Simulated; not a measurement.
Results of a calculation; reference values are marked as such.
Og I, 118 electrons, occupied as [Rn] 5f14 6d10 7s2 7p6 (a chosen configuration; the ground configuration is not known). Code: a radial shooting solver on a logarithmic mesh with Libxc functionals. Model: non-relativistic Kohn-Sham, PBE, spin-polarised, spherical densities, point nucleus; relativity is left out, which matters for an element this heavy.

Radial electron density D(r) = 4 pi r^2 rho(r):

```
   r/bohr * D(r) (the largest magnitude, 231, reaches the edge; | marks zero)
0.0009413 |  *
 0.001286 |   *
 0.001771 |      *
 0.002419 |           *
 0.003332 |                 *
 0.004552 |                        *
 0.006268 |                                *
 0.008564 |                                    *
  0.01179 |                                   *
  0.01624 |                                  *
  0.02219 |                                      *
  0.03056 |                                                 *
  0.04174 |                                                      *
  0.05749 |                                                *
  0.07853 |                                                    *
   0.1082 |                                                      *
   0.1478 |                                          *
   0.2035 |                                             *
    0.278 |                               *
   0.3828 |                  *
    0.523 |                    *
   0.7202 |         *
   0.9839 |      *
    1.355 |   *
    1.851 | *
    2.549 |*
    3.483 *
    4.796 *
    6.552 *
    9.023 *
```

D(r) has 5 maxima, at r = 0.00973, 0.0398, 0.0967, 0.207, 0.475 bohr, and minima at 0.0159, 0.0623, 0.160, 0.371 bohr, inside which lie 1.87, 11.35, 32.01, 61.92 electrons.

Cost: the calculation behind this took 0.24 s of wall time on one thread (processor not recorded).
